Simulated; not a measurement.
The thorium ion Th77+, 13 electrons, occupied as [Ne] 3s2 3p1 (the NIST ground configuration).

Method: non-relativistic Kohn-Sham, TPSS, spin-polarised, spherical densities, point nucleus; open shells are filled with parallel spins first (spin-orbit coupling, left out, can overturn this in heavy ions); meta-GGA in the generalised Kohn-Sham scheme; relativity is left out, which matters for an element this heavy; computed with a radial shooting solver on a logarithmic mesh with Libxc functionals.

Energy parts (eV):
part                      energy
total                 -449790.87
kinetic                449775.64
electron-nucleus      -926633.38
Hartree                 31628.53
exchange-correlation    -4561.66

Orbitals (lengths in bohr, moments of r in powers of bohr; <r^-3> diverges for s and p1/2):
orbital	occ.	eigenvalue (eV)	<r^-3>
1s up	1	-103159.9	-
1s down	1	-103155.2	-
2s up	1	-23337.50	-
2s down	1	-23334.14	-
2p up	3	-22876.34	26940
2p down	3	-22871.28	26940
3s up	1	-9862.242	-
3s down	1	-9841.590	-
3p up	1	-9689.202	7324
3p down	0	-9668.445	7321

The highest occupied level is 3p up at -9689.2 eV. The spin density at the nucleus is 7.56 e/bohr^3 (1s -6.45, 2s -1.63, 3s 15.63). The density falls to 0.001 e/bohr^3 at r = 0.46 bohr. For comparison, the ionisation energy in NIST's Atomic Spectra Database is 10970 eV (theoretical). In exact Kohn-Sham theory the highest level is minus the ionisation energy, but local and semilocal functionals leave it too shallow, through self-interaction and a potential that decays too fast; potentials with the right tail come closer. Virial ratio -V/T = 2.00003. Summed over all electrons, <r^2> = 0.1223 bohr^2, which gives a Langevin (diamagnetic) susceptibility term of -0.0969 x 10^-6 cm^3/mol. The electron density at the nucleus is 5.263e+05 e/bohr^3. Spin moment in Bohr magnetons: 1.

Cost: the calculation behind this needed 0.08 s of wall time on one thread (processor not recorded).
